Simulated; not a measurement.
Mc1.25+, 113.75 electrons, occupied as [Rn] 5f14 6d10 7p(up 1.5, down 1.5) 7s(up 0.75, down 0) (fractional occupations, a model configuration). All-electron calculation, scalar-relativistic Kohn-Sham, PBEsol, spin-polarised, spherical densities, point nucleus. Program: a radial shooting solver on a logarithmic mesh with Libxc functionals.

Normalised radial functions P(r) = r R(r), r in bohr:

r           6p up    6d up  6d down
0.002475   0.0278   0.0004   0.0004
0.002905   0.0350   0.0006   0.0006
0.003409   0.0438   0.0009   0.0009
0.003968   0.0541   0.0013   0.0013
0.004657   0.0671   0.0019   0.0019
0.005465   0.0827   0.0029   0.0029
0.006413   0.1011   0.0043   0.0043
0.007466   0.1213   0.0062   0.0062
0.008761   0.1451   0.0091   0.0092
0.01028    0.1710   0.0134   0.0134
0.01206    0.1977   0.0194   0.0195
0.01405    0.2219   0.0275   0.0276
0.01648    0.2430   0.0391   0.0392
0.01934    0.2556   0.0547   0.0550
0.0227     0.2542   0.0753   0.0756
0.02642    0.2346   0.0999   0.1003
0.03101    0.1894   0.1310   0.1316
0.03639    0.1159   0.1664   0.1672
0.0427     0.0153   0.2030   0.2040
0.04971   -0.0974   0.2340   0.2350
0.05834   -0.2167   0.2547   0.2558
0.06846   -0.3099   0.2529   0.2540
0.08034   -0.3447   0.2179   0.2189
0.09353   -0.2980   0.1470   0.1476
0.1098    -0.1554   0.0334   0.0335
0.1288     0.0612  -0.1062  -0.1067
0.1512     0.2916  -0.2417  -0.2428
0.176      0.4430  -0.3285  -0.3300
0.2065     0.4499  -0.3348  -0.3363
0.2423     0.2624  -0.2297  -0.2307
0.2844    -0.0758  -0.0249  -0.0250
0.3311    -0.4201   0.2117   0.2127
0.3885    -0.6459   0.4212   0.4231
0.4559    -0.6037   0.5024   0.5046
0.535     -0.2736   0.4038   0.4054
0.6228     0.2093   0.1541   0.1544
0.7309     0.7214  -0.2049  -0.2063
0.8577     1.0722  -0.5639  -0.5669
1.007      1.1777  -0.8326  -0.8363
1.172      1.0681  -0.9566  -0.9598
1.375      0.8193  -0.9453  -0.9465
1.614      0.5386  -0.8221  -0.8207
1.894      0.3039  -0.6391  -0.6358
2.205      0.1522  -0.4556  -0.4521
2.587      0.0621  -0.2868  -0.2845
3.036      0.0209  -0.1606  -0.1596
3.563      0.0056  -0.0788  -0.0786
4.148      0.0013  -0.0348  -0.0349
4.867      0.0002  -0.0124  -0.0125
5.712      0.0000  -0.0036  -0.0037
6.703      0.0000  -0.0008  -0.0009
7.803      0.0000  -0.0002  -0.0002
9.157      0.0000  0.0000  0.0000

6p up: eigenvalue -98.530 eV, 4 radial nodes at r = 0.0436, 0.124, 0.275, 0.585 bohr, <r> = 1.08 bohr, 90 % of the charge inside 1.53 bohr. 6d up: eigenvalue -34.117 eV, 3 radial nodes at r = 0.114, 0.289, 0.669 bohr, <r> = 1.45 bohr, 90 % of the charge inside 2.13 bohr. 6d down: eigenvalue -33.793 eV, 3 radial nodes at r = 0.114, 0.289, 0.669 bohr, <r> = 1.45 bohr, 90 % of the charge inside 2.13 bohr.

Time and hardware: the run behind this took 0.43 s (wall time) on one thread (processor not recorded).
